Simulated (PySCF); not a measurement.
# HAt and its ions

r²SCAN; basis H def2-SVPD, At def2-SVPD with ECP60; scalar-relativistic core potentials; PySCF 2.14. Neutral (UKS): singlet (closed shell), Re = 1.710 Å, ωe = 2151 cm⁻¹, De = 3.07 eV, HOMO -6.71 eV, LUMO -1.75 eV.

HAt⁻ (UKS): doublet (σ ↑), Re = 2.456 Å, ωe = 567 cm⁻¹. The energies at the minima are -263.19222 hartree for HAt and -263.20975 for HAt⁻.

Work out the adiabatic electron affinity, without and with harmonic zero-point energies (1 hartree = 27.2114 eV, 1 eV = 8065.5 cm⁻¹), and the change of the bond length.

At r²SCAN: 0.01753 hartree = 0.477 eV between the minima; the zero-point term (2151.0 − 567.0)/2 cm⁻¹ = +0.098 eV makes it 0.575 eV. Re changes by +74.6 pm against the neutral. The electron enters a σ orbital, and the ion is left as a loose complex of an ion and an atom.

These are scalar-relativistic numbers at best; spin–orbit coupling would shift them, the dissociation energy most. The highest Kohn–Sham level is positive in this anion. Much of that is self-interaction error, but it also means that the finite basis helps to hold the extra electron. States were picked by a PBE0 search and need not be the measured ground states.
